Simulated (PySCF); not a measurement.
C4H9NSi, SMILES [SiH2]1C([C@@H](N1)C)=C. Atoms are numbered in the order given.

```xyz
15

C     -0.6955     1.4969     1.4119
C     -0.4329     0.4870     0.5864
Si    -1.2404    -0.6011    -0.7160
N      0.4099    -1.1291    -0.7185
C      0.8902    -0.2568     0.3580
C      2.0627     0.6288    -0.0301
H      0.0722     1.9214     2.0708
H     -1.6907     1.9478     1.4706
H     -1.7715     0.0264    -1.9696
H     -2.2899    -1.5710    -0.2577
H      0.9776    -1.8719    -1.0986
H      1.1597    -0.8293     1.2707
H      2.3430     1.2978     0.7986
H      2.9454     0.0190    -0.2816
H      1.8042     1.2422    -0.9065
```

Geometry optimised at PBE0-D3(BJ)/def2-SVP. The structure was generated by enumeration; whether it is a known compound was not checked.

Method: PBE/def2-TZVP run with PySCF.

ESP charges are fitted to the potential on shells at 1.4 to 2.0 van der Waals radii. Atomic charges (e):

| atom | IAO | ESP fit | Löwdin | meta-Löwdin | Mulliken |
|---|---|---|---|---|---|
| C1 | -0.31 | -0.47 | -0.20 | -0.26 | -0.31 |
| C2 | -0.25 | -0.17 | -0.23 | -0.20 | -0.06 |
| Si3 | 0.83 | 0.56 | 0.24 | 0.67 | 0.26 |
| N4 | -0.67 | -0.82 | -0.04 | -0.57 | -0.42 |
| C5 | 0.01 | 0.56 | -0.31 | 0.03 | 0.16 |
| C6 | -0.44 | -0.62 | -0.29 | -0.35 | -0.37 |
| H7 | 0.14 | 0.19 | 0.12 | 0.12 | 0.11 |
| H8 | 0.15 | 0.20 | 0.13 | 0.12 | 0.12 |
| H9 | -0.14 | -0.11 | -0.04 | -0.11 | -0.04 |
| H10 | -0.15 | -0.13 | -0.04 | -0.11 | -0.05 |
| H11 | 0.26 | 0.38 | 0.15 | 0.23 | 0.19 |
| H12 | 0.13 | -0.02 | 0.14 | 0.10 | 0.07 |
| H13 | 0.14 | 0.15 | 0.12 | 0.11 | 0.10 |
| H14 | 0.14 | 0.14 | 0.12 | 0.11 | 0.11 |
| H15 | 0.15 | 0.17 | 0.13 | 0.12 | 0.12 |

Computed Mayer and Wiberg (Löwdin basis) orders of the bonds:
```
bond     Mayer  Wiberg
-------  -----  ------
C1–C2     1.85    2.13
C2–Si3    1.01    1.01
Si3–N4    1.17    1.39
C2–C5     0.91    1.08
N4–C5     0.98    1.28
C5–C6     0.98    1.26
C1–H7     0.94    0.88
C1–H8     0.95    0.89
Si3–H9    0.90    0.93
Si3–H10   0.90    0.93
N4–H11    0.91    0.93
C5–H12    0.92    0.81
C6–H13    0.96    0.89
C6–H14    0.96    0.90
C6–H15    0.97    0.90
```
